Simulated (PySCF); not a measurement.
Series: O-capped tin trimers [(RSn)3O(OH)3(HCO2)3]+. Gas-phase values, no solvent. Each species was relaxed from one start; no search for lower structures was made at this level. In the def2 sets, heavy atoms carry core potentials.

The HOMO from two functionals at the same geometries (PBE0-D3(BJ)/def2-SVP), both in PySCF: PBE-D3(BJ)/def2-SVP and ωB97X-D3(BJ)/def2-SVP. 

```csv
species,PBE-D3(BJ)/def2-SVP (eV),ωB97X-D3(BJ)/def2-SVP (eV)
R = CH3 ([(CH3Sn)3O(OH)3(HCO2)3]+),-10.05,-13.93
R = i-C3H7,-9.44,-13.00
R = CF3 ([(CF3Sn)3O(OH)3(HCO2)3]+),-10.60,-14.59
R = CF3CH2,-10.43,-14.41
```

Over these rows, drawn at random from the members with no instability flagged (it was tested for open shells, ions and some series alone), PBE minus ωB97X-D3(BJ): mean +3.85 eV, from +3.55 eV to +3.99 eV.
